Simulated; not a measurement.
Ac26+, 63 electrons, occupied as [Kr] 4d10 4f14 5s2 5p1.

Calculated with a radial shooting solver on a logarithmic mesh with Libxc functionals: Dirac Kohn-Sham, BLYP, spin-unpolarised, spherical densities, finite nucleus; open shells fill j = l - 1/2 first; Fermi nuclear charge, rms radius 5.6697 fm.

Energy parts (hartree):
total: -25494.7231
kinetic: 30715.6433
electron-nucleus: -63740.3404
Hartree: 7956.0186
exchange-correlation: -426.0446

Orbitals (lengths in bohr, moments of r in powers of bohr):
orbital  occ.  eigenvalue (hartree)       <r^4>  <1/r>
1s1/2       2             -3949.085   2.336e-07  115.6
2s1/2       2             -748.7432  0.00003219  29.04
2p1/2       2             -722.8297  0.00001855  29.01
2p3/2       4             -603.2950  0.00003327  21.94
3s1/2       2             -204.8302    0.001144  10.61
3p1/2       2             -192.9361   0.0009738  10.53
3p3/2       4             -165.5730    0.001491  8.664
3d3/2       4             -146.3124   0.0009504  8.569
3d5/2       6             -140.6528    0.001076  8.179
4s1/2       2             -68.50220     0.02309  4.569
4p1/2       2             -63.15756     0.02355  4.466
4p3/2       4             -56.02875     0.03437  3.828
4d3/2       4             -47.38069     0.03589  3.655
4d5/2       6             -46.03872     0.03978  3.521
4f5/2       6             -34.69535     0.04046  3.267
4f7/2       8             -34.34592     0.04238  3.217
5s1/2       2             -31.18129      0.3183  2.190
5p1/2       1             -28.96611      0.3568  2.111
5p3/2       0             -26.85121      0.4779  1.899
5d3/2       0             -23.34739      0.6039  1.769
5d5/2       0             -22.95331      0.6493  1.727
6s1/2       0             -18.22612       2.495  1.279

The highest occupied level is 5p1/2 at -788.21 eV. Summed over all electrons, <r^2> = 6.861 bohr^2, which gives a Langevin (diamagnetic) susceptibility term of -5.43 x 10^-6 cm^3/mol. The density falls to 0.001 e/bohr^3 at r = 1.45 bohr.

Time and hardware: the run behind this took 0.16 s (wall time) on one thread (processor not recorded).
